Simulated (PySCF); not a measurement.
These compounds are isomers of formula C₅H₁₀NPSi.

A. SMILES C[C@@]1(C#N)C[C@@H]1[SiH2]P
B. SMILES C=C[C@@H](C#N)[Si@@H](C)P
C. SMILES C/N=C/C#C[Si@@H](C)P

Spectrum 1. 1H NMR (500 MHz, computed): δ 7.68 (s, 1H), 4.81 (m, 1H), 3.85 (s, 3H), 1.34 (m, 2H), 0.44 (m, 3H). 13C{1H} NMR (computed): δ 146.9 (CH), 114.1 (C), 101.6 (C), 52.6 (CH3), -1.4 (CH3).

Spectrum 2. 1H NMR (500 MHz, computed): δ 5.84 (m, 1H), 5.68 (m, 1H), 5.16 (m, 1H), 5.10 (m, 1H), 2.53 (m, 1H), 0.87 (m, 2H), 0.41 (m, 3H). 13C{1H} NMR (computed): δ 138.1 (CH), 127.1 (CH2), 124.0 (C), 23.8 (CH), -6.1 (CH3).

Spectrum 3. 1H NMR (500 MHz, computed): δ 4.52 (m, 1H), 4.47 (m, 1H), 1.47 (m, 2H), 1.47 (s, 3H), 1.01 (m, 1H), 0.97 (m, 1H), 0.11 (m, 1H). 13C{1H} NMR (computed): δ 128.5 (C), 25.5 (CH3), 23.9 (CH2), 14.2 (CH), 8.8 (C).

Fast rotation and ring inversion assumed for equivalent nuclei, single conformer, relativity neglected, gas phase. NMR shieldings at PBE0/pcSseg-1/GIAO; GFN2-xTB geometry; PySCF 2.14.

References, each an isolated molecule treated in the same way: 1H (σ = 31.72 ppm) and 13C (σ = 186.93 ppm) vs TMS. Splittings of carbon signals by F and P are missing where no couplings were computed. Where no couplings were computed, multiplicities follow the n + 1 count of equivalent neighbours, and m marks all less simple cases (inequivalent or close neighbours, rings, F or P nearby). Shifts are as computed. Against solution values, carbons near 30 ppm lie about +3 ppm off and those near 130 ppm about +5 ppm. Of 1211 compounds with measured shifts, 218 miss one by over three times the rms of a fit or turn the order of signals round; such compounds aren't used in these exercises.

**Question.** Which spectrum belongs to which compound?

**Answer.** 1–C, 2–B, 3–A.

- Spectrum 1 (C): 5 13C signals; δC 101.6 is an alkyne carbon; δC 52.6 is a methyl carbon bonded to N.
- Spectrum 2 (B): 5 13C signals; δC 138.1 is an alkene CH; δC 127.1 is a terminal =CH2 carbon.
- Spectrum 3 (A): 5 13C signals; δC 128.5 is a nitrile carbon; δC 25.5 is a methyl carbon.

Time and hardware: 3 timed runs behind this (PBE0/pcSseg-1 NMR shielding; inputs of 18 atoms) took 35 s to 2.4 min of wall time each, on one thread of various Arm Neoverse and Intel Xeon processors. The hosts were shared, so the times are rough.
